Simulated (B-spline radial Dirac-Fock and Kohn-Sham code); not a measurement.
# Magnetic form factor of the 3d shell of Po⁶⁰⁺

System: the Po⁶⁰⁺ ion, 1s2 2s2 2p6 3s2 3p6 3d6.

Input file task.json (cfg lists n, l and occupation; rrms is the nuclear radius in fm):

```json
{"items": [{
  "Z": 84,
  "q": 60,
  "cfg": [[1, 0, 2], [2, 0, 2], [2, 1, 6], [3, 0, 2], [3, 1, 6], [3, 2, 6]],
  "A": 209,
  "rrms": 5.5628,
  "do": ["scatter"],
  "s": [0.0, 0.05, 0.1, 0.15, 0.2, 0.25, 0.3, 0.35, 0.4, 0.45, 0.5, 0.6, 0.7, 0.8, 0.9, 1.0, 1.1, 1.2, 1.4, 1.6, 1.8, 2.0, 2.5, 3.0, 3.5, 4.0, 5.0, 6.0],
  "pz": [0, 0.1, 0.2, 0.3, 0.4, 0.5, 0.6, 0.8, 1.0, 1.2, 1.4, 1.6, 1.8, 2.0, 2.5, 3.0, 4.0, 5.0, 7.0, 10.0, 15.0, 20.0, 30.0, 40.0, 60.0, 100.0],
  "hv_scatter": [1000, 5000, 17479.3, 20000, 30000, 200000, 500000, 1000000]
}]}
```

Command: `python xray_run.py task.json out`

Calculated with a B-spline atomic structure program, using configuration-average Dirac-Fock orbitals. ⟨j_K⟩ is the integral of the 3d radial density with the spherical Bessel function j_K(4πsr), s = sin θ/λ.

| s (Å⁻¹) | ⟨j0⟩ | ⟨j2⟩ | ⟨j4⟩ |
| --- | --- | --- | --- |
| 0 | 1.0000 | 0.0000 | 0.0000 |
| 0.05 | 0.9995 | 0.0002 | 0.0000 |
| 0.1 | 0.9982 | 0.0007 | 0.0000 |
| 0.15 | 0.9959 | 0.0016 | 0.0000 |
| 0.2 | 0.9928 | 0.0029 | 0.0000 |
| 0.25 | 0.9887 | 0.0045 | 0.0000 |
| 0.3 | 0.9838 | 0.0065 | 0.0000 |
| 0.35 | 0.9780 | 0.0088 | 0.0000 |
| 0.4 | 0.9713 | 0.0114 | 0.0001 |
| 0.45 | 0.9638 | 0.0143 | 0.0001 |
| 0.5 | 0.9556 | 0.0176 | 0.0001 |
| 0.6 | 0.9366 | 0.0250 | 0.0003 |
| 0.7 | 0.9148 | 0.0334 | 0.0005 |
| 0.8 | 0.8901 | 0.0428 | 0.0008 |
| 0.9 | 0.8631 | 0.0531 | 0.0013 |
| 1 | 0.8337 | 0.0639 | 0.0019 |
| 1.1 | 0.8025 | 0.0753 | 0.0027 |
| 1.2 | 0.7696 | 0.0870 | 0.0037 |
| 1.4 | 0.7001 | 0.1109 | 0.0064 |
| 1.6 | 0.6275 | 0.1345 | 0.0101 |

Radial moments of the shell: ⟨r²⟩ = 0.02468, ⟨r⁴⟩ = 0.001023, ⟨r⁶⟩ = 6.401e-05 in powers of bohr.
